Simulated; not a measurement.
Results of a calculation; reference values are marked as such.
All-electron atom: Pa+ in [Rn] 5f2 7s2 (the NIST ground configuration).

Level of theory: scalar-relativistic Kohn-Sham, MS2 meta-GGA, spin-polarised, spherical densities, finite nucleus; open shells are filled with parallel spins first (spin-orbit coupling, left out, can overturn this in heavy ions); meta-GGA in the generalised Kohn-Sham scheme; Fermi nuclear charge, rms radius 5.6995 fm (a radial shooting solver on a logarithmic mesh with Libxc functionals).

Energy parts (hartree):
total: -27189.8905
kinetic: 31797.9715
electron-nucleus: -68647.4510
Hartree: 10120.1652
exchange-correlation: -460.5762

Orbitals (lengths in bohr, moments of r in powers of bohr; r(max) is where P^2 peaks; r(90%) holds 90 % of the orbital's charge):
| orbital | occ. | eigenvalue (hartree) | <r^4> | r(max) | <1/r> | r(90%) |
|---|---|---|---|---|---|---|
| 1s up | 1 | -4151.351 | 2.076e-07 | 0.008285 | 120.2 | 0.0257 |
| 1s down | 1 | -4151.351 | 2.076e-07 | 0.008285 | 120.2 | 0.0257 |
| 2s up | 1 | -773.6873 | 0.00002856 | 0.04910 | 28.35 | 0.0909 |
| 2s down | 1 | -773.6871 | 0.00002856 | 0.04910 | 28.35 | 0.0909 |
| 2p up | 3 | -645.3024 | 0.00002574 | 0.04185 | 23.82 | 0.0885 |
| 2p down | 3 | -645.3023 | 0.00002574 | 0.04185 | 23.82 | 0.0885 |
| 3s up | 1 | -194.9965 | 0.001007 | 0.1388 | 10.46 | 0.221 |
| 3s down | 1 | -194.9924 | 0.001007 | 0.1388 | 10.46 | 0.221 |
| 3p up | 3 | -159.1715 | 0.001193 | 0.1413 | 9.183 | 0.231 |
| 3p down | 3 | -159.1667 | 0.001193 | 0.1413 | 9.183 | 0.231 |
| 3d up | 5 | -127.4996 | 0.0009222 | 0.1156 | 8.527 | 0.217 |
| 3d down | 5 | -127.4954 | 0.0009222 | 0.1156 | 8.528 | 0.217 |
| 4s up | 1 | -49.65525 | 0.02046 | 0.3096 | 4.556 | 0.466 |
| 4s down | 1 | -49.65195 | 0.02046 | 0.3096 | 4.556 | 0.466 |
| 4p up | 3 | -37.92294 | 0.02827 | 0.3301 | 4.025 | 0.506 |
| 4p down | 3 | -37.91994 | 0.02827 | 0.3302 | 4.024 | 0.506 |
| 4d up | 5 | -25.89339 | 0.03584 | 0.3335 | 3.634 | 0.539 |
| 4d down | 5 | -25.88947 | 0.03583 | 0.3335 | 3.634 | 0.539 |
| 4f up | 7 | -13.11220 | 0.04259 | 0.2910 | 3.286 | 0.562 |
| 4f down | 7 | -13.10566 | 0.04254 | 0.2910 | 3.286 | 0.562 |
| 5s up | 1 | -11.11838 | 0.3810 | 0.6467 | 2.034 | 0.964 |
| 5s down | 1 | -11.10471 | 0.3798 | 0.6466 | 2.035 | 0.963 |
| 5p up | 3 | -7.54687 | 0.6270 | 0.7182 | 1.760 | 1.09 |
| 5p down | 3 | -7.52577 | 0.6237 | 0.7177 | 1.762 | 1.09 |
| 5d up | 5 | -3.71765 | 1.326 | 0.8149 | 1.454 | 1.32 |
| 5d down | 5 | -3.68359 | 1.320 | 0.8132 | 1.458 | 1.32 |
| 5f up | 2 | -0.36721 | 19.66 | 1.114 | 0.8717 | 2.51 |
| 5f down | 0 | -0.32324 | 22.68 | 1.112 | 0.8638 | 2.58 |
| 6s up | 1 | -1.96149 | 9.227 | 1.385 | 0.8694 | 2.14 |
| 6s down | 1 | -1.92415 | 9.418 | 1.388 | 0.8642 | 2.15 |
| 6p up | 3 | -1.10500 | 21.77 | 1.648 | 0.6970 | 2.66 |
| 6p down | 3 | -1.07550 | 22.37 | 1.652 | 0.6928 | 2.67 |
| 6d up | 0 | -0.32671 | 155.9 | 2.346 | 0.4399 | 4.38 |
| 6d down | 0 | -0.30581 | 178.4 | 2.391 | 0.4292 | 4.53 |
| 7s up | 1 | -0.36313 | 349.1 | 3.352 | 0.3362 | 5.33 |
| 7s down | 1 | -0.35361 | 380.0 | 3.430 | 0.3267 | 5.44 |
| 7p up | 0 | -0.20878 | 994.8 | 4.345 | 0.2581 | 6.93 |
| 7p down | 0 | -0.20443 | 1057 | 4.218 | 0.2548 | 7.05 |

The highest occupied level is 7s down at -9.622 eV. The density falls to 0.001 e/bohr^3 at r = 5.04 bohr. For comparison, the ionisation energy in NIST's Atomic Spectra Database is 11.9 eV (semi-empirical). In exact Kohn-Sham theory the highest level is minus the ionisation energy, but local and semilocal functionals leave it too shallow, through self-interaction and a potential that decays too fast; potentials with the right tail come closer. Summed over all electrons, <r^2> = 85.43 bohr^2, which gives a Langevin (diamagnetic) susceptibility term of -67.7 x 10^-6 cm^3/mol.

The run behind this took 0.55 s (wall time) on one thread (processor not recorded).
